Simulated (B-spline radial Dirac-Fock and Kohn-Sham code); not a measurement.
Rf⁴⁺: non-radiative channels of the N5 vacancy

System: the Rf⁴⁺ ion, configuration [Rn] 5f14 (predicted ground configuration).

Calculated with an atomic code on a B-spline grid, using independent-particle rates on relativistic LDA orbitals of the hole state (multipoles up to L = 3, Coulomb Auger matrix elements, transition energies from Dirac-Fock). Kinetic energies are configuration averages from the vacuum level; the two-hole energies are estimated from single-hole states.

| transition | kinetic energy (eV) | width (meV) | share (%) |
| --- | --- | --- | --- |
| N5-N6O3 | 42.63 | 109 | 1.7 |
| N5-N7O3 | 65.40 | 871 | 13.7 |
| N5-O1O2 | 91.71 | 21.2 | 0.3 |
| N5-N6O4 | 181.0 | 60.6 | 1.0 |
| N5-N6O5 | 199.7 | 781 | 12.3 |
| N5-N7O4 | 203.3 | 913 | 14.4 |
| N5-O1O3 | 216.7 | 24.3 | 0.4 |
| N5-N7O5 | 222.6 | 1540 | 24.3 |
| N5-O2O3 | 307.5 | 26.1 | 0.4 |
| N5-N7P1 | 321.6 | 196 | 3.1 |
| N5-N7P2 | 354.4 | 177 | 2.8 |
| N5-N6O6 | 359.1 | 20.3 | 0.3 |
| N5-O1O5 | 370.7 | 99.3 | 1.6 |
| N5-N7P3 | 378.6 | 131 | 2.1 |
| N5-N7O6 | 381.4 | 117 | 1.8 |
| N5-N7O7 | 384.9 | 178 | 2.8 |
| N5-O2O5 | 463.1 | 97.8 | 1.5 |
| N5-O1O6 | 528.2 | 30.0 | 0.5 |
| N5-O1O7 | 531.4 | 46.7 | 0.7 |
| N5-O3O5 | 590.0 | 123 | 1.9 |
| N5-O4O5 | 725.2 | 128 | 2.0 |
| N5-O5O5 | 744.2 | 141 | 2.2 |
| N5-O5O6 | 901.4 | 121 | 1.9 |
| N5-O5O7 | 905.7 | 144 | 2.3 |

Coster-Kronig rates are the weakest part of this model and often come out 1.5 to 2.5 times too large. The listed channels hold 96 % of the non-radiative rate. Summed by principal shells, of 6.34 eV in all: NNO 72.7 %, NOO 17.5 %, NNP 8.6 %, NOP 1.2 %.
